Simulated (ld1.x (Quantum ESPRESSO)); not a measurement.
**Pseudopotential generation for Mo: TM, PBE, fully relativistic.**

ld1.x (Quantum ESPRESSO) 7.5 input, shortened:

```
&input
   title='Mo', zed=42., rel=2, dft='PBE', iswitch=3,
   config='[Kr] 4d5 5s1 5p0', rel_dist='average'
 /
 &inputp
   pseudotype=2, tm=.true., lloc=0,
   nlcc=.true., new_core_ps=.true.
 /
3
4P  2  1   6.00   0.00  1.10  1.10  0.0
4D  3  2   5.00   0.00  2.20  2.20  0.0
5S  1  0   1.00   0.00  2.85  2.85  0.0
 &test
   configts(1)='4p6 4d5 5s1 5p0'
 /
```

Open shells are filled in proportion to 2j + 1 (rel_dist='average').

All-electron outer shells of the reference configuration (PBE, scalar-relativistic, ld1.x):

```csv
shell,level (eV),outermost node (bohr),outermost maximum (bohr)
3d,-220.98,–,0.32
4s,-64.35,0.51,0.99
4p,-38.49,0.52,1.08
5s,-4.09,1.34,2.93
4d,-3.75,0.53,1.38
5p,-1.04,1.54,4.11
```

Task: Estimate the cutoffs (Ry, on a coarse ladder) from which the occupation-weighted sum of valence levels, in a spherical-Bessel basis at the reference potential, stays within 10 and 1 mRy of its value at 400 Ry.

Result: 100 Ry and 140 Ry.

Task: Does the potential have ghost states?

Result: No extra level below or beside the all-electron valence levels (p1/2, p3/2, d3/2, d5/2, s, f tested).

Task: Which valence shell sets the plane-wave cutoff?

Result: 4p: its level needs 110 Ry to come within 1 mRy, against 40 Ry for 4d.

Task: Tests: 4p6 4d5 5s0 5p0; 4p6 4d4 5s0 5p0; 4p6 4d3 5s0 5p0; 4p6 4d4 5s1 5p1; 4p5 4d5 5s1 5p0; 4p6 4d6 5s0 5p0; 4p6 4d5 5s0.5 5p0. Which has the largest error in its energy relative to the reference configuration, and how large is it?

Result: 4p6 4d4 5s1 5p1, with -623 meV (all-electron minus pseudo) on +3.74 eV.

Time and hardware: the calculation behind this took 2 s on one thread (processor not recorded).
